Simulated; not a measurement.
A set of 12 reactions (group exchange), with CCSD(T)/CBS values in kJ/mol:

| reaction | ΔE |
| --- | --- |
| `O[SiH](S)Br` + SiH₄ → `[SiH3][SiH](S)Br` + H₂O | 98.9 |
| `C=C[CH2][AlH][F]` + `[NH2][Zn][O]CF` → `[NH2][Zn][AlH][F]` + `C=CCOCF` | 102.1 |
| `N[Si](N)(Br)Br` + `C=C` → `C=C[Si](N)(N)Br` + HBr | 92.7 |
| `C/C(S)=[CH]/[GaH2]` + `[OH][AlH][CH2]F` → `F[CH2][AlH][GaH2]` + `C/C(S)=C/O` | 205.8 |
| `[BH2][GeH]([CH3])[SiH3]` + `NCSS` → `[CH3][GeH]([SiH3])[SH]` + `BSCN` | -174.0 |
| `C=N[SiH](C)O` + CH₃SH → `C[SiH](O)CS` + `C=N` | 46.5 |
| `C=N[SiH](C)O` + BH₃ → `B[SiH](C)N=C` + H₂O | 126.7 |
| `FCC#[C][GaH2]` + `C=C` → `C=CC#[C][GaH2]` + `CF` | -22.8 |
| `CC(Cl)OBF` + CH₃OH → `OCBF` + `CC(O)Cl` | 137.6 |
| `O[SiH]1[CH2][GeH2]1` + SiH₄ → `[SiH3][SiH]1[CH2][GeH2]1` + H₂O | 65.8 |
| `B[O][Zn][SiH3]` + `[GaH3]` → `[SiH3][Zn][GaH2]` + `BO` | 19.7 |
| `C[Se]CF` + `C[Se][SiH]([Se]C)[Se]C` → `C[Se][Si]([Se]C)([Se]C)[Se]C` + `CF` | -126.4 |

Isolated molecules relaxed with PBE0-D4/def2-TZVP; ΔE leaves out vibrations. CCSD(T)/CBS adds triple-zeta CCSD(T) − MP2 to the extrapolated MP2 energy (def2 sets, frozen cores). This one scheme is used for every species. Double bonds are as drawn, so ΔE can hold a change between cis and trans. DFT in def2-TZVPP. For Br, Ga, Ge, Se outer-core shells are correlated without core-valence functions, which leaves a few kJ/mol of doubt a bond. Scalar relativity is left out up to krypton. One conformer a species, not always the lowest. Close contacts that the SMILES don't draw, and that count in the energies: Ga···S 2.63 Å in `C/C(S)=[CH]/[GaH2]`.

**Question.** Give the mean, mean absolute and largest difference (level minus CCSD(T)/CBS, kJ/mol) for: PBE-D4, PBE0-D4, ωB97M-V, B2PLYP, PBE, PBE0, HF/def2-TZVPP, CCSD/def2-TZVPP, CCSD(T)/def2-TZVPP, HF/def2-QZVPP, MP2/def2-QZVPP, SCS-MP2/def2-QZVPP, MP2/CBS(def2), CCSD/CBS(def2). (An estimate is asked.)

**Answer.** Computed: 
```csv
level,mean,mean absolute,largest
PBE-D4,-9.0,11.4,-31.1
PBE0-D4,-7.1,7.6,-25.3
ωB97M-V,1.9,5.2,11.5
B2PLYP,3.2,6.8,14.4
PBE,-7.2,12.4,-35.6
PBE0,-5.2,9.0,-29.0
HF/def2-TZVPP,8.0,18.0,30.8
CCSD/def2-TZVPP,1.5,5.2,9.5
CCSD(T)/def2-TZVPP,0.6,3.1,-6.4
HF/def2-QZVPP,9.2,18.6,31.7
MP2/def2-QZVPP,3.8,8.3,16.7
SCS-MP2/def2-QZVPP,5.0,6.7,12.3
MP2/CBS(def2),3.2,7.8,17.0
CCSD/CBS(def2),1.0,2.4,-4.8
```

The largest T1 diagnostic in the set is 0.016, for `B[O][Zn][SiH3]` (customary mark 0.02).

CCSD(T)/CBS is a level of theory with its own doubt, and the functionals carry their triple-zeta basis error, so these figures describe this set and don't rank the functionals.

Wall-clock times of runs on species here (2 to 21 atoms): PBE-D4/def2-TZVPP single point (42 runs), 0.25 to 8 s each on 2 to 11 threads, plus one NVIDIA H100 GPU for 3 of the runs; wB97M-V/def2-TZVPP single point (42 runs), 0.55 to 22 s each on 2 to 11 threads, plus one NVIDIA H100 GPU for 3 of the runs; MP2/def2-QZVPP single point (26 runs), 7 to 39 s each on 2 to 11 threads, plus one NVIDIA H100 GPU for 3 of the runs; PBE0-D4/def2-TZVP vibrational analysis (32 runs), 0.8 s to 4.5 min each on 2 to 4 threads, plus one NVIDIA H100 GPU for one of the runs. They ran on various AMD EPYC, Arm Neoverse and Intel Xeon processors (where recorded). Some hosts and some GPUs were shared, and the program was a development build.
